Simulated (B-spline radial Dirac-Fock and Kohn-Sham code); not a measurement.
## Magnetic form factor of the 6d shell of Bh

System: the free bohrium atom, configuration 1s2 2s2 2p6 3s2 3p6 3d10 4s2 4p6 4d10 4f14 5s2 5p6 5d10 5f14 6s2 6p6 6d5 7s2 (predicted ground configuration).

These are calculated numbers from a B-spline atomic structure program; the model is configuration-average Dirac-Fock orbitals. ⟨j_K⟩ is the integral of the 6d radial density with the spherical Bessel function j_K(4πsr), s = sin θ/λ.

| s (Å⁻¹) | ⟨j0⟩ | ⟨j2⟩ | ⟨j4⟩ |
| --- | --- | --- | --- |
| 0 | 1.0000 | 0.0000 | 0.0000 |
| 0.05 | 0.9025 | 0.0380 | 0.0007 |
| 0.1 | 0.6686 | 0.1199 | 0.0087 |
| 0.15 | 0.4107 | 0.1892 | 0.0296 |
| 0.2 | 0.2040 | 0.2178 | 0.0581 |
| 0.25 | 0.0695 | 0.2079 | 0.0846 |
| 0.3 | -0.0027 | 0.1746 | 0.1025 |
| 0.35 | -0.0316 | 0.1322 | 0.1100 |
| 0.4 | -0.0350 | 0.0908 | 0.1079 |
| 0.45 | -0.0258 | 0.0559 | 0.0988 |
| 0.5 | -0.0126 | 0.0293 | 0.0855 |
| 0.6 | 0.0096 | 0.0001 | 0.0549 |
| 0.7 | 0.0188 | -0.0069 | 0.0286 |
| 0.8 | 0.0177 | -0.0035 | 0.0109 |
| 0.9 | 0.0120 | 0.0024 | 0.0014 |
| 1 | 0.0057 | 0.0071 | -0.0019 |
| 1.1 | 0.0011 | 0.0094 | -0.0016 |
| 1.2 | -0.0015 | 0.0094 | 0.0003 |
| 1.4 | -0.0017 | 0.0060 | 0.0043 |
| 1.6 | 0.0007 | 0.0020 | 0.0058 |

Radial moments of the shell: ⟨r²⟩ = 5.617, ⟨r⁴⟩ = 61.58, ⟨r⁶⟩ = 1248 in powers of bohr.
